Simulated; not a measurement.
Consider the ligand exchange at a B–N bond: `CBNC[SiH3]` + `O=C(O)O` → `CBOC(=O)O` + `NC[SiH3]`.

Gas-phase electronic energies from the program, PBE0-D4/def2-TZVP geometries. CCSD(T)/CBS is the MP2 limit (def2-TZVPP, def2-QZVPP) plus CCSD(T) − MP2 in def2-TZVPP, frozen cores. DFT in def2-TZVPP. Each species was taken in one conformer, which may not be the lowest.

| level | ΔE (kJ/mol) |
| --- | --- |
| PBE0-D4 | 39.3 |
| PBE | 40.2 |
| SCS-MP2/def2-TZVPP | 32.9 |
| HF/CBS(def2) | 17.5 |

Problem. What does CCSD(T)/CBS give? (An estimate is asked.)

Solution. The program gave: +32.9 kJ/mol. The listed levels differ from it by 6.4, 7.3, 0.0, -15.4 kJ/mol.

Largest T1 diagnostic among the species: 0.014.

In def2-TZVPP, CCSD(T) changes the Hartree–Fock value by +14.9 kJ/mol (the triples alone add +2.0 kJ/mol) and MP2 changes it by +17.8 kJ/mol.

CCSD(T)/CBS has its own doubt, a few kJ/mol and more with outer-core shells, so smaller differences from it don't rank the levels.

Wall times of runs on species here: CCSD(T)/def2-TZVPP single point (4 runs), 24 s to 3.5 min each. They ran on 2 to 4 threads of various Arm Neoverse and Intel Xeon processors. Shared hosts; development build.
